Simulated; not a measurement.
Reactions of C$_{2}$H$_{3}$FOZn (`[F][Zn][CH]1CO1`).

Computed with an electronic-structure code on PBE0-D4/def2-TZVP structures; ΔE is electronic, products minus reactants. CBS: MP2 limit from def2 TZ/QZ plus the TZ coupled-cluster correction, frozen cores. This one scheme is used for every species. DFT in def2-TZVPP. For Br, Se outer-core shells are correlated without core-valence functions, which leaves a few kJ/mol of doubt a bond. Scalar relativity is left out up to krypton. One conformer a species, not always the lowest.

```tsv
reaction	CCSD(T)/CBS(def2) (eV)
`[F][Zn][CH]1CO1` + `NPS[SiH3]` → `N[PH][Zn][F]` + `[SiH3]SC1CO1`	0.21
`[F][Zn][CH]1CO1` + H₂Se → `[SeH]C1CO1` + `[F][ZnH]`	0.17
`[F][Zn][CH]1CO1` + Br₂ → `[F][Zn][Br]` + `BrC1CO1`	?
`[F][Zn][CH]1CO1` + H₂S → `SC1CO1` + `[F][ZnH]`	0.16
`[F][Zn][CH]1CO1` + `N=[CH][AlH][OH]` → `[OH][AlH][Zn][F]` + `N=CC1CO1`	-0.82
`[F][Zn][CH]1CO1` + `OB(O)O` → `OB(O)[O][Zn][F]` + `C1CO1`	?
```

**Question.** Fill in the missing values. (Estimate.)

**Answer.** The calculation gave: `[F][Zn][CH]1CO1` + Br₂ → `[F][Zn][Br]` + `BrC1CO1`: -2.18 eV; `[F][Zn][CH]1CO1` + `OB(O)O` → `OB(O)[O][Zn][F]` + `C1CO1`: -0.54 eV.

Largest T1 diagnostic: 0.018, for `[F][ZnH]`.

Wall-clock times of runs on species here (2 to 11 atoms): PBE0-D4/def2-TZVPP single point (18 runs), 0.25 to 4.9 s each; PBE0-D4/def2-TZVP vibrational analysis (16 runs), 2.9 s to 2.7 min each. They ran on 2 to 4 threads of various AMD EPYC, Arm Neoverse and Intel Xeon processors (where recorded). Some hosts were shared with other jobs. The program was a development build.
